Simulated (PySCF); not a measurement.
ethylene glycol (C$_{2}$H$_{6}$O$_{2}$), singlet, geometry from GFN2-xTB.

PySCF was given this input:
```python
from pyscf import gto, scf

mol = gto.M(
    atom='''
O     1.38480944   -0.51703396    0.01925038
C     0.63593471    0.66257732   -0.20411086
C    -0.80962484    0.23953553   -0.46911940
O    -1.37689539   -0.38967378    0.64803598
H     2.30086070   -0.28391734    0.19614369
H     0.67004895    1.31206457    0.68083693
H     1.02225299    1.21537918   -1.07037932
H    -1.42241621    1.11769774   -0.68142625
H    -0.82464553   -0.43123556   -1.33973580
H    -0.76727251   -1.08900366    0.91565150
''',
    basis='cc-pvdz',
    verbose=4,
    max_memory=1800,
)

mf = scf.RHF(mol)
mf = mf.density_fit(auxbasis='def2-universal-jkfit')
mf.kernel()
```

What is the computed number of basis functions (DF-HF/cc-pVDZ (PySCF))?

86

Estimate the HOMO-LUMO gap that DF-HF/cc-pVDZ returns for this input.

16.48 eV

Give the nuclear repulsion energy at the level DF-HF/cc-pVDZ.

133.3797 Eh
